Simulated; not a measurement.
Molecule: C2H6Zn, charge 0, multiplicity 1. SMILES: [CH3][Zn][CH3]
Geometry: optimised at B3LYP-D3(BJ)/def2-TZVP.

Property: atomisation energy (electronic, to ground-state atoms), in eV. Correlated levels leave the core frozen unless marked. Open shells are spin-unrestricted. Spin-orbit coupling is left out. Frozen are the shells of the preceding noble gas and the d and f shells that filled before the atom's block. Non-relativistic. The coupled-cluster limit lacks core correlation, which all-electron functionals hold. CBS marks a two-point X^-3 extrapolation of the correlation energy; Hartree-Fock from the larger set. The bracket is a focal-point correction in the basis named.

| level | program | atomisation energy (eV) |
|---|---|---|
| HF/def2-SVPD | unnamed code | 23.64 |
| BLYP-D4/def2-TZVPD | unnamed code + dftd4 | 30.30 |

Problem. Estimate the value at RI-MP2/CBS(def2-TZVPPD,def2-QZVPPD)+[CCSD(T)-MP2]/def2-TZVPPD as computed with an electronic-structure code.

Solution. 30.69 eV
